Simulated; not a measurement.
Reactions of `[NH2][SnH]([OH])[CH]=O`.

Program: an electronic-structure code. Geometries: PBE0-D4/def2-TZVP. ΔE: electronic, gas phase. CCSD(T)/CBS is the MP2 limit (def2-TZVPP, def2-QZVPP) plus CCSD(T) − MP2 in def2-TZVPP, frozen cores. DFT in def2-TZVPP. B3LYP here is the variant with VWN-RPA as its local correlation; programs differ in this. def2 core potentials past Kr. For I, Mg, Sn outer-core shells are correlated without core-valence functions, which leaves a few kJ/mol of doubt a bond. Scalar relativity is left out up to krypton. Each species was taken in one conformer, which may not be the lowest.

```tsv
reaction	B3LYP-D4 (kJ/mol)	CCSD(T)/CBS(def2) (kJ/mol)
`[NH2][SnH]([OH])[CH]=O` + `C[SiH](O)I` → `O=[CH][SnH]([OH])[I]` + `C[SiH](N)O`	-90	-83
`[NH2][SnH]([OH])[CH]=O` + ethanol → `CCOC=O` + `[NH2][SnH2][OH]`	-70	-65
`[NH2][SnH]([OH])[CH]=O` + tert-butanol → `[NH2][SnH2][OH]` + `CC(C)(C)OC=O`	-60	-55
`[NH2][SnH]([OH])[CH]=O` + `C[NH][SnH2][OH]` → `[CH3][SnH]([NH2])[OH]` + `O=C[NH][SnH2][OH]`	-171	-176
`[NH2][SnH]([OH])[CH]=O` + `[MgH][Cl]` → `O=[CH][SnH2][OH]` + `[NH2][Mg][Cl]`	-47	-48
`[NH2][SnH]([OH])[CH]=O` + `CB(C)O` → `CB(C)OC=O` + `[NH2][SnH2][OH]`	-23	-18
`[NH2][SnH]([OH])[CH]=O` + `[CH3][Zn][CH2]Cl` → `[NH2][SnH]([OH])[Cl]` + `[CH3][Zn][CH2]C=O`	-209	-209
```

Largest T1 diagnostic: 0.016, for `O=C[NH][SnH2][OH]`.

Wall times of runs on species here: CCSD(T)/def2-TZVPP single point (18 runs), 0.9 s to 17 min each. They ran on 2 to 4 threads of various AMD EPYC and Arm Neoverse processors (where recorded), plus one NVIDIA H100 GPU for one of the runs. Some shared hosts and GPUs; development build.
